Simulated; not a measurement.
Start from `CSBO` and change one atom or group to get `CSB(C)O`.

PBE0-D4/def2-TZVP geometries, multiplicity 1. Each molecule was computed in one conformer, which needn't be the lowest.

```csv
property,`CSBO`
LUMO energy (PBE/def2-TZVPP) / eV,-0.86
LUMO energy (ωB97M-V/def2-TZVPP) / eV,1.97
HOMO–LUMO gap (PBE0/def2-TZVPP) / eV,7.19
size of the dipole moment (B3LYP/def2-TZVPP) / D,2.17
HOMO energy (PBE0/def2-TZVPP) / eV,-7.12
HOMO–LUMO gap (B3LYP/def2-TZVPP) / eV,6.73
```

Give the same properties after the change, and the shifts. (An estimate is asked.)

Computed: 
```csv
property,`CSB(C)O`,shift
LUMO energy (PBE/def2-TZVPP) / eV,-0.43,0.43
LUMO energy (ωB97M-V/def2-TZVPP) / eV,2.17,0.20
HOMO–LUMO gap (PBE0/def2-TZVPP) / eV,7.58,0.39
size of the dipole moment (B3LYP/def2-TZVPP) / D,1.22,-0.95
HOMO energy (PBE0/def2-TZVPP) / eV,-7.06,0.06
HOMO–LUMO gap (B3LYP/def2-TZVPP) / eV,7.03,0.30
```

With PBE0 the HOMO rises by 0.06 eV and the LUMO rises by 0.45 eV, so the gap widens by about 0.39 eV. PBE moves the HOMO by 0.08 eV and ωB97M-V by 0.03 eV. The zero-point energy changes by 74.5 kJ/mol with +9 modes. Dipoles are sizes alone; their direction can turn.

B3LYP here is the variant with VWN-RPA as its local correlation; programs differ in this.

Positive LUMOs are unbound, so they and the gaps depend on the basis.

Wall-clock times of runs on species here (9 to 12 atoms): PBE0-D4/def2-TZVPP single point (2 runs), 2.4 to 3.4 s each; B97M-V/def2-TZVPP single point (2 runs), 9 to 11 s each; PBE0-D4/def2-TZVP relaxation (2 runs), 25 to 72 s each; PBE0-D4/def2-TZVP vibrational analysis (2 runs), 1.7 to 3.2 min each. They ran on 2 to 4 threads of Arm Neoverse V1 or Arm Neoverse V2 (where recorded). Some hosts were shared, and the program was a development build.
